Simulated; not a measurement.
Cl$_{2}$Si, charge -1, doublet, at a GFN2-xTB geometry (a state made from the parent by changing its charge; the spin is typed, not shown lowest) (a gas-phase anion, which may not be bound at this level).

Input for the program:
Input:
```yaml
crystal:
  periodic: [false, false, false]
  atoms:
    - {symbol: Si, position_ang: [0.00192852, 0.00722659, 1.06771357]}
    - {symbol: Cl, position_ang: [1.17861260, 1.40733335, -0.45132240]}
    - {symbol: Cl, position_ang: [-1.18020079, -1.41328466, -0.42797112]}
basis:
  gaussian:
    orbitals: cc-pVDZ
total_charge: -1
magnetization: {spin_polarized: true, initial_magnetization: 1}
correlation: {method: mp2, electrons: outside_noble_gas}
accuracy: high
```

**Question.** Predict the MP2 correlation energy from MP2/cc-pVDZ.

**Answer.** -0.3369 Eh

**Question.** Predict the total energy from MP2/cc-pVDZ.

**Answer.** -1208.375833 Ha

**Question.** Give the number of basis functions at the level MP2/cc-pVDZ.

**Answer.** 54

**Question.** Give the SCF-reference <S^2> at the level MP2/cc-pVDZ.

**Answer.** 0.777

A gas-phase anion may not be bound at this level; its values then depend on the basis.
